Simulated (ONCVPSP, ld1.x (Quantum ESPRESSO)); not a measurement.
Hardness and transferability of assorted potentials

Generated with ld1.x 7.5 (TM, RRKJ, ultrasoft, PAW), atompaw 4.2 or ONCVPSP 4.0.1. The cutoff is in Ry: for ld1.x and atompaw files where the sum of valence levels is converged to 10 mRy in a Bessel basis, for ONCV files where the hardest occupied wave has 1 mHa per electron of residual kinetic energy. The error is the largest all-electron minus pseudo excitation energy over each file’s own test configurations (ionisations up to +4, promotions, holes and added fractions of an electron), all of which were solved. The labels leave out finer settings (local radius, basis sizes, second energies), which also bear on the numbers. Spin-polarised tests are not counted. The rows are a selection from randomly drawn settings: files with unsolved tests, undetermined cutoffs or missed reference levels are left out.

A true bound ghost makes a file unfit for plane-wave use even where its test errors are small: the radial tests pick states by their node count and pass the ghost by.

```csv
element,potential,cutoff (Ry),largest error (meV),bound ghosts
Mg,"ONCV, LDA (Perdew-Zunger), scalar-relativistic, rc 2.20/2.05/1.80 (spd), local smoothed, core correction yes, reference 3s0.5, qcut 2.4/4/4.8, projectors 2/3/1",19,-47,none
Ar,"RRKJ, PBE, scalar-relativistic, rc 1.25/1.25/0.95 (spd), local p, core correction yes, reference 3s2 3p6",45,+172,none
Zn,"ONCV, PBE, non-relativistic, rc 1.10/1.10/0.95/1.05 (spdf), local smoothed, core correction yes, reference 3s2 3p6 3d10 4s1.5, qcut 9.3/12.1/19.1/11.9, projectors 2/3/3/1",262,+1.3,none
Sb,"ONCV, LDA (Perdew-Wang 92), non-relativistic, rc 1.35/1.55/1.50 (spd), local smoothed, core correction yes, reference 4s2 4p6 4d10 5s2 5p3, qcut 6.9/7.8/11.6, projectors 2/2/3",88,-0.3,none
Ba,"ONCV, PW91, fully relativistic, rc 2.80/2.65/2.50 (spd), local smoothed, core correction yes, reference 5s2 5p6 6s2, qcut 4/6.1/2.4, projectors 2/2/2",18,-3.5,none
Re,"ONCV, PBEsol, scalar-relativistic, rc 1.70/1.65/2.65 (spd), local smoothed, core correction yes, reference 5s2 5p6 5d5 6s1, qcut 6.3/6.7/5.6, projectors 2/2/2",32,-8.8,none
Pu,"ONCV, PBE, fully relativistic, rc 2.40/2.55/2.25/1.75 (spdf), local smoothed, core correction no, reference 5f6 6s2 6p6 7s1.5 7p0.5, qcut 6.6/6.1/3.7/10, projectors 3/2/3/2",76,-5.3,none
```

(1) Fill in the row for Ag: ONCV, PBEsol, scalar-relativistic, rc 1.35/1.60/1.65 (spd), local smoothed, core correction no, reference 4s2 4p6 4d10 5p1, qcut 11.4/7.4/10.9, projectors 2/2/2.

(2) Fill in the row for S: ONCV, PBE, scalar-relativistic, rc 1.20/1.20 (sp), local p, core correction yes, reference 3s1 3p5, qcut 5.9/6.9, projectors 1/0.

(3) Fill in the row for P: ONCV, PBE, scalar-relativistic, rc 1.25/1.25 (sp), local s, core correction yes, reference 3s2 3p1, qcut 5.9/7.9, projectors 0/2.

Answers

(1) cutoff 79 Ry, largest error -3.8 meV, bound ghosts: none.

(2) cutoff 140 Ry, largest error +137 meV, bound ghosts: none.

(3) cutoff 204 Ry, largest error -61 meV, bound ghosts: p.

Run times: 10 timed runs behind this took 1.8 to 11 s of wall time each (median 6.8 s), on one thread (processor not recorded).
